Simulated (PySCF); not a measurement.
Compound: Zr(C5H4I)Cl3, C₅H₄Cl₃IZr (singlet state).
SMILES: `[Cl][Zr+]1234([Cl])([Cl])<-[cH]5[cH]->1[cH]->2[c-]->3(I)[cH]->45`

The closed-shell ground state was solved at several levels (PySCF, density fitting, gas phase). Isolated species at its PBE0-D3(BJ)/def2-SVP geometry, gas phase. Atoms past krypton carry effective core potentials; spin–orbit coupling is left out.

| level | basis functions | HOMO (eV) | LUMO (eV) | gap (eV) | dipole (D) |
| --- | --- | --- | --- | --- | --- |
| B3LYP/def2-SVPD | 282 | -7.24 | -2.45 | 4.79 | 4.02 |
| KT2/pcSseg-1 (def2-TZVP on I, def2-TZVP on Zr) | 267 | -6.51 | -3.13 | 3.38 | 3.96 |

(1) What might PBE0/pcSseg-1 (def2-TZVP on I, def2-TZVP on Zr) (267 basis functions) give for the same quantities?

(2) Over all these levels, which gives the widest orbital gap and which the narrowest?

(3) How far do the dipole and the HOMO energy spread over the levels?

Answers

(1) HOMO -7.52 eV, LUMO -2.27 eV, gap 5.25 eV, dipole 4.17 D.

(2) PBE0/pcSseg-1 (def2-TZVP on I, def2-TZVP on Zr) (global hybrid, 25 % exact exchange) has the widest, 5.25 eV, and KT2/pcSseg-1 (def2-TZVP on I, def2-TZVP on Zr) (GGA) the narrowest, 3.38 eV. The two share the basis. From the narrowest to the widest the HOMO moves by -1.01 eV and the LUMO by +0.86 eV.

(3) The dipole runs from 3.96 to 4.17 D (mean 4.05 D) and the HOMO from -7.52 to -6.51 eV.

Run times: 3 timed runs behind this (inputs of 14 atoms) needed 1.8 to 13 min of wall time each, on one thread of Arm Neoverse V1. Among them: TDDFT B3LYP/def2-SVPD, 13 min. The hosts were shared with other jobs.
